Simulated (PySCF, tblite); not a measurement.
Isomers of C8H12NP. Computed values, GFN2-xTB/tblite, gas phase, harmonic and unscaled. Errors from tens to a few hundred cm⁻¹ against measured bands are possible. Modes of hydrogen on phosphorus can be 10 to 20 % off. One conformer each.

Electronic energies: PBE0/pcSseg-1 single points on the GFN2-xTB geometries (PySCF, gas phase).

```json
{"SMILES": "CCCPc1cccnc1", "electronic energy, lowest = 0 (kcal/mol)": "1.0"}
{"SMILES": "CN(C)Pc1ccccc1", "electronic energy, lowest = 0 (kcal/mol)": "3.3"}
{"SMILES": "Cc1cpc(C)n1C1CC1", "electronic energy, lowest = 0 (kcal/mol)": "12.9"}
{"SMILES": "Cc1cc(N(C)C)ccp1", "electronic energy, lowest = 0 (kcal/mol)": "5.7"}
{"SMILES": "CCc1pcnc(C)c1C", "electronic energy, lowest = 0 (kcal/mol)": "0.0"}
{"SMILES": "C=P1(n2cccc2)CCC1", "electronic energy, lowest = 0 (kcal/mol)": "43.7"}
{"SMILES": "Cc1cpccc1N(C)C", "electronic energy, lowest = 0 (kcal/mol)": "8.5"}
{"SMILES": "CC(C)(C)c1ncccp1", "electronic energy, lowest = 0 (kcal/mol)": "2.6"}
```

**Question.** How do GFN2-xTB zero-point energies change the relative energies?

**Answer.** 
```tsv
SMILES	ZPE (kcal/mol)	of it from modes above 1550 cm⁻¹	electronic (kcal/mol)	with ZPE, lowest = 0 (kcal/mol)	lowest mode (cm⁻¹)	rings
CCc1pcnc(C)c1C	113.5	51.7	0.0	0.7	59	1
CCCPc1cccnc1	111.8	55.0	1.0	0.0	24	1
CC(C)(C)c1ncccp1	113.2	52.0	2.6	3.0	11i	1
CN(C)Pc1ccccc1	111.3	54.8	3.3	1.8	35	1
Cc1cc(N(C)C)ccp1	112.8	53.7	5.7	5.7	23	1
Cc1cpccc1N(C)C	113.3	53.7	8.5	9.0	79	1
Cc1cpc(C)n1C1CC1	114.0	52.3	12.9	14.1	65	2
C=P1(n2cccc2)CCC1	111.3	54.5	43.7	42.1	23	2
```

The zero-point energies span 2.7 kcal/mol, from `C=P1(n2cccc2)CCC1` to `Cc1cpc(C)n1C1CC1`. Slightly imaginary modes are left out of the zero-point energy: `CC(C)(C)c1ncccp1` 10.8i cm⁻¹. With it `CCCPc1cccnc1` becomes the lowest.

**Question.** And how do the electronic energies of GFN2-xTB itself compare?

**Answer.** `CCc1pcnc(C)c1C` 2.2; `CCCPc1cccnc1` 5.8; `CC(C)(C)c1ncccp1` 4.9; `CN(C)Pc1ccccc1` 0.0; `Cc1cc(N(C)C)ccp1` 7.9; `Cc1cpccc1N(C)C` 9.6; `Cc1cpc(C)n1C1CC1` 4.3; `C=P1(n2cccc2)CCC1` 31.5 kcal/mol, lowest = 0. Against the energies above, taken from the same isomer `CCc1pcnc(C)c1C`, the largest difference is 14.4 kcal/mol.

**Question.** What do entropy and thermal enthalpy add at 298.15 K and 1 bar (rigid rotor, harmonic oscillator, one conformer each)?

**Answer.** 
| SMILES | point group | symmetry number | S (cal/(mol K)) | H − H(0) (kcal/mol) | ZPE + H − H(0) − TS (kcal/mol) |
| --- | --- | --- | --- | --- | --- |
| CCc1pcnc(C)c1C | C1 | 1 | 102.4 | 7.52 | 90.5 |
| CN(C)Pc1ccccc1 | C1 | 1 | 103.4 | 7.46 | 87.9 |
| Cc1cpccc1N(C)C | C1 | 1 | 100.2 | 7.35 | 90.7 |
| Cc1cpc(C)n1C1CC1 | C1 | 1 | 99.9 | 7.21 | 91.4 |

Not tabulated: `CCCPc1cccnc1` (lowest mode only 24 cm⁻¹); `CC(C)(C)c1ncccp1` (lowest mode only 11i cm⁻¹); `Cc1cc(N(C)C)ccp1` (lowest mode only 23 cm⁻¹); `C=P1(n2cccc2)CCC1` (lowest mode only 22 cm⁻¹).

Wall-clock times with 22 atoms in the input, where recorded: PBE0/pcSseg-1 NMR shielding in PySCF (8 runs), 50 s to 2.4 min each. They ran on one thread of Arm Neoverse N1 or Arm Neoverse V2 (where recorded). Some hosts were shared with other jobs.
